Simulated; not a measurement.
Ionisation ladder of neptunium, from Np I to Np IV. Each ion is in the ground configuration listed by NIST, and IE = E(next ion) - E(this ion). Method: Dirac Kohn-Sham, PBE, spin-unpolarised, spherical densities, finite nucleus; open shells are shared between the two j in proportion to 2j + 1; Fermi nuclear charge, rms radius 5.7436 fm; computed with a radial shooting solver on a logarithmic mesh with Libxc functionals.

species     configuration  E (hartree)  IE, Delta-SCF (eV)  -e(HOMO) (eV)   HOMO  <r> HOMO (bohr)  IE, NIST (eV)       kind  error (eV)
Np I     [Rn] 5f4 6d1 7s2  -28859.9989               6.817          2.082  6d5/2             3.36          6.266       exp.      +0.552
Np II    [Rn] 5f4 6d1 7s1  -28859.7483              10.196          7.658  6d5/2             2.98           11.5  semi-emp.      -1.304
Np III           [Rn] 5f5  -28859.3736              20.364         13.809  5f7/2             1.49           19.7  semi-emp.      +0.664
Np IV            [Rn] 5f4  -28858.6253              33.916         26.431  5f7/2             1.37           33.8  semi-emp.      +0.116

Reference values: NIST Atomic Spectra Database (exp. = measured, semi-emp. = semi-empirical, theory = theoretical value adopted there). The ionisation energy per charge of the ion left behind rises most, in proportion, at Np III ([Rn] 5f5), from 5.098 to 6.788 eV. Against the entries that are not theoretical the mean signed error is +0.3 % and the largest -11.3 %. Spin polarisation and multiplet splitting are left out, so open shells lie too high by an amount that depends on their filling. Sharing an open shell by 2j + 1 raises it above the true ground level by a part of the spin-orbit splitting, which enters the differences from NIST.

Beside tabulated values, note that spin-unpolarised runs miss the spin-polarisation part of the exchange energy of open shells.

Time and hardware: 5 timed runs behind this took 0.18 to 2.9 s of wall time each (median 0.2 s), on one thread (processor not recorded).
